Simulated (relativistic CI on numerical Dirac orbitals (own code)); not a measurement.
Method of calculation: Dirac-Coulomb-Breit CI, separate exchange-only KLI orbitals for each configuration, a model potential for QED, unscaled Slater integrals (own radial code, finite nucleus).

The strongest absorption lines from the ground level of an ion, among the configurations computed and to levels below about 10300 eV (vacuum wavelength in nm, gf): 0.16409 (3.6), 0.20980 (0.86), 0.20992 (0.76), 0.21021 (0.61), 0.31398 (2.2), 0.31450 (0.54), 1.0918 (1.2), 1.0987 (0.77).

(1) Which ion is it?
A. Mc XCV
B. Mc XCIX
C. Es LXXXI
D. Mc XCVII

## Answers

(1) D. Mc XCVII has 19 electrons and the ground level 3s2 3p6 3d 2D_3/2; the strongest line goes to 3s2 3p6 4f 2F°_5/2. The pattern of lines fixes the number of electrons, and along that sequence the line energies rise steadily with the charge (about as its square where n changes within one kind of shell, about linearly where n is kept but much faster in heavy ions where fine structure, which grows about as Z⁴, sets the gap, and irregularly where shells cross), which fixes Z. Configurations outside the model, such as inner-shell arrays, can give stronger lines. At this charge energies of transitions that change n are usually good to better than 1 %, and those within a shell (Δn = 0) to a few per cent.

LS names give the leading component of a level, which can be under half, so a name can repeat, a term be missing and a line seem to break the LS rules.

The calculation behind this took 0.87 s of wall time on one thread of Arm Neoverse N1. The host was shared with other jobs.
